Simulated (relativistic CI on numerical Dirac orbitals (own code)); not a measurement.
One change at a time: Cn¹⁰⁴⁺

Base calculation: Dirac-Coulomb-Breit CI, separate exchange-only KLI orbitals for each configuration, model QED (radiative potential, 1s self-energy scaled to tabulated hydrogen-like ionisation energies up to Z = 110 and extrapolated), unscaled Slater integrals.

Configuration list (outside the closed core 1s2): 2s2 2p4, 2s 2p5, 2p6, 2s2 2p3 3s, 2s2 2p3 3p, 2s2 2p3 3d, 2p5 3s, 2s 2p4 3s, 2p5 3p, 2p5 3d, 2s2 2p3 4s, 2s 2p4 3p, 2s2 2p3 4p, 2s2 2p2 3s2, 2s2 2p3 4d, 2s2 2p3 4f, 2s 2p4 3d, 2s2 2p2 3s 3p, 2s2 2p3 5s, 2s2 2p2 3s 3d, 2s2 2p3 5p, 2s2 2p2 3p2, 2s2 2p3 5d, 2s2 2p3 5f, 2s2 2p3 5g, 2s2 2p2 3p 3d, 2s2 2p2 3d2, 2s 2p3 3s2, 2s 2p4 4s, 2s 2p4 4p, 2s 2p3 3s 3p, 2s 2p4 4d, 2s 2p4 4f, 2s 2p3 3s 3d, 2s 2p3 3p2, 2s 2p3 3p 3d. Levels of other configurations are missing.

Variants: (1) valence Slater integrals scaled by 0.9; (2) Breit term removed. Shifts of the energy above 2s2 2p4 3P_2, in eV, for the lowest level and the first level of each name with at least 55 % of one term (blank where a level changes its place among those of its configuration and J or its character, or is not in the variant):

| Level | Base | Δ(1) | Δ(2) |
| --- | --- | --- | --- |
| 2s2 2p4 3P_2 | 0.0 | 0.0 | 0.0 |
| 2s2 2p4 1S_0 | 118.9 | -8.5 | -33.3 |
| 2s2 2p4 3P_1 | 11114.5 | +2.2 | +106.3 |
| 2s2 2p4 1D_2 | 11123.7 | -1.7 | +135.4 |
| 2s 2p5 3P°_2 | 11858.5 | +4.4 | +34.0 |
| 2s 2p5 1P°_1 | 12023.7 | -10.2 | +16.3 |
| 2s2 2p3 3p 3P_0 | 22294.2 | -9.8 | +29.7 |
| 2s2 2p4 3P_0 | 22375.6 | -0.5 | +202.8 |
| 2s2 2p3 3d 3P°_0 | 22421.3 | -2.3 | +27.8 |
| 2s 2p5 3P°_0 | 23034.3 | +5.1 | +125.2 |
| 2s 2p5 3P°_1 | 23074.6 | -2.0 | +154.9 |
| 2p6 1S_0 | 23963.8 | -2.2 | +38.6 |
| 2s2 2p3 3s 3D°_3 | 29866.3 | 0.0 | +201.6 |
| 2s2 2p3 3s 3S°_1 | 29877.1 | +2.8 | +163.0 |

At this charge energies of transitions that change n are usually good to better than 1 %, and those within a shell (Δn = 0) to a few per cent.

Ionisation energy from the two ground configurations alone: base 40042.4 eV; Breit term removed 40107.5 eV.

LS names give the leading component of a level, which can be under half, so a name can repeat, a term be missing and a line seem to break the LS rules.

Cost: 3 timed runs behind this took 1.3 to 4.5 s of wall time each, on one thread (processor not recorded).
